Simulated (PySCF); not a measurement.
A mixed set of molecules. Theory: PySCF, TDDFT CAM-B3LYP/def2-SVPD, vertical, gas phase, core orbitals frozen in the response. Geometries: GFN2-xTB; one conformer of each isolated species. Triplets are in the Tamm–Dancoff approximation. 'Strongest' means the level of largest summed f among the lowest 8 singlets; it needn't be the same kind of state in each. Ions are computed without counter-ions or solvent.

Question: Rank by computed HOMO energy, lowest first.
A. `F[C@@H]1CC[SiH2][C@@H]1F` (C4H8F2Si)
B. `N#[S+]` ([NS]+)
C. `FCl` (ClF)
D. `C=CCn1nccn1` (C5H7N3)
E. `F[C@@H]1CC[C@H](F)[SiH2]1` (C4H8F2Si)
F. `FC(F)C[C@H]1C[SiH2]1` (C4H8F2Si)
G. `C=Cc1cnn(C)n1` (C5H7N3)

Answer: B (-21.32 eV), C (-11.27 eV), A (-9.52 eV), E (-9.35 eV), D (-8.96 eV), F (-8.27 eV), G (-7.98 eV).

| SMILES | HOMO (eV) | gap (eV) | f (strongest) | f (S1) | LUMO (eV) | S1 mainly |
| --- | --- | --- | --- | --- | --- | --- |
| N#[S+] | -21.32 | 10.71 | 0.18 | 0.000 | -10.61 | H-2/H-1→L/L+1 (99%) |
| FCl | -11.27 | 8.63 | 0.15 | 0.000 | -2.64 | H-1/H→L (≥96%) |
| F[C@@H]1CC[SiH2][C@@H]1F | -9.52 | 10.54 | 0.09 | 0.022 | 1.02 | H→L+1 (70%) |
| F[C@@H]1CC[C@H](F)[SiH2]1 | -9.35 | 10.38 | 0.11 | 0.010 | 1.03 | H→L+2 (39%) |
| C=CCn1nccn1 | -8.96 | 9.74 | 0.27 | 0.003 | 0.78 | H-3→L (66%) |
| FC(F)C[C@H]1C[SiH2]1 | -8.27 | 9.25 | 0.15 | 0.063 | 0.98 | H→L+1 (46%) |
| C=Cc1cnn(C)n1 | -7.98 | 8.21 | 0.37 | 0.367 | 0.23 | H→L (96%) |

H and L stand for HOMO and LUMO. A slash joins orbitals within 0.01 eV of each other, whose weights are summed (≥ marks a lower bound).

Cost: 7 timed runs behind this (TDDFT CAM-B3LYP/def2-SVPD; inputs of 2 to 15 atoms) needed 0.9 to 97 s of wall time each (median 46 s), on one thread of Arm Neoverse N1 or Arm Neoverse V2 (where recorded). Some hosts were shared, so the times are rough.
